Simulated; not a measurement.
`C[C](=O)[GaH][SiH3]`, 12 atoms. Total charge 0; spin multiplicity 1. Correlated methods include outer-core shells of Ga, which these sets cover unevenly. Scalar relativity is left out up to krypton. All runs use 4 threads of an Arm Neoverse V2 on a shared host. Correlated methods freeze the cores.

Question: How many basis functions does each run have, and how long does it take? RKS ωB97M-V/def2-SVP energy; direct RPA on PBE orbitals/def2-TZVPP energy; RHF-CCSD(T)/def2-TZVPP energy; RKS ωB97M-V/def2-QZVPP energy; RHF-CCSD(T)/def2-SVP energy; RKS r2SCANh-D4/def2-TZVPP energy; RKS PBE0-D4/def2-QZVPP energy; RKS HSE06 (plane-wave form)-D4/def2-TZVPP energy; RKS PBE0-D4/def2-TZVP frequencies; RKS PBE0-D4/def2-TZVP relaxation (29 steps); RKS PBE0-D4/def2-SVP energy; RKS ωB97M-V/def2-TZVPP energy and forces. (Estimate.)

Answer: The calculation gave: Other jobs shared the machine, so times are rough.

```tsv
level	job	functions	wall time	peak host memory (GiB)
RKS PBE0-D4/def2-SVP	energy	127	1.6 s	0.3
RKS HSE06 (plane-wave form)-D4/def2-TZVPP	energy	281	4.6 s	0.92
RKS r2SCANh-D4/def2-TZVPP	energy	281	7 s	0.89
RKS ωB97M-V/def2-SVP	energy	127	7.5 s	0.45
direct RPA on PBE orbitals/def2-TZVPP	energy	281	8.5 s	0.78
RKS PBE0-D4/def2-QZVPP	energy	540	13 s	2.4
RHF-CCSD(T)/def2-SVP	energy	127	14 s	0.76
RKS ωB97M-V/def2-TZVPP	energy and forces	281	16 s	1.2
RKS ωB97M-V/def2-QZVPP	energy	540	31 s	2.9
RKS PBE0-D4/def2-TZVP	relaxation (29 steps)	220	2.1 min	0.71
RKS PBE0-D4/def2-TZVP	frequencies	220	4 min	0.69
RHF-CCSD(T)/def2-TZVPP	energy	281	6.4 min	8
```
